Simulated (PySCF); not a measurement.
# Heavy-atom effects in 2-Iodopyridine (Ic1ccccn1, C₅H₄IN)

Atom-mapped SMILES (the numbers label the heavy atoms): `[I:1][c:2]1[cH:3][cH:4][cH:5][cH:6][n:7]1`. Hydrogens are named by the atom that carries them.

Calculated values (PySCF 2.14.0): GIAO shieldings, PBE0/pcJ-1 (dyall-v2z on I), gas phase, Gaussian nuclear model, structure from PBE0-D3(BJ)/def2-SVP.

Isotropic shieldings, without relativity:
```json
{"atoms": "I1", "σ (ppm)": "3230"}
{"atoms": "N7", "σ (ppm)": "-109.7"}
{"atoms": "C2", "σ (ppm)": "17.5"}
{"atoms": "C3", "σ (ppm)": "42.2"}
{"atoms": "C4", "σ (ppm)": "41.0"}
{"atoms": "C5", "σ (ppm)": "55.7"}
{"atoms": "C6", "σ (ppm)": "27.3"}
{"atoms": "H(C3)", "σ (ppm)": "23.77"}
{"atoms": "H(C4)", "σ (ppm)": "23.86"}
{"atoms": "H(C5)", "σ (ppm)": "24.26"}
{"atoms": "H(C6)", "σ (ppm)": "22.84"}
```

Problem. How do these values change with scalar relativity and with spin–orbit coupling?

Solution. 
```csv
atoms,place against the nearest atom past Zn,scalar change,spin change,"σ, full (ppm)"
I1,itself,-145,+1378,4463
N7,2 bonds away,+1.0,-1.9,-110.7
C2,bonded,-3.4,+48.1,62.2
C3,2 bonds away,+0.7,-1.2,41.8
C4,3 bonds away,0.0,+1.2,42.2
C5,4 bonds away,+0.1,+0.6,56.4
C6,3 bonds away,+0.2,+2.2,29.7
H(C3),3 bonds away,+0.02,-0.29,23.50
H(C4),4 bonds away,0.00,+0.25,24.11
H(C5),5 bonds away,0.00,-0.08,24.18
H(C6),4 bonds away,+0.01,+0.01,22.86
```

Scalar change: spin-free X2C less non-relativistic. Spin change: spin–orbit X2C less spin-free X2C; at a heavy nucleus it also holds the spin-dependent field terms, which shield all compounds of the element alike (a few ppm at F already). Among H and C the largest spin change is at C2 (bonded): shielded by 48.1 ppm, so its chemical shift falls against a spin-free estimate.

Problem. How much does spin–orbit coupling lower the total energy, and what happens to the HOMO–LUMO gap?

Solution. With screened-nuclear spin–orbit coupling the energy falls by 33.6 eV, nearly all of it in the cores of the heavy atoms; the gap goes from 5.87 to 5.72 eV.

Time and hardware: 3 timed runs behind this (PBE0/pcJ-1 I:dyall-v2z NMR shielding; inputs of 11 atoms) needed 1.9 to 7.1 min of wall time each, on one thread of Arm Neoverse V2. The hosts were shared with other jobs, which can slow a run.
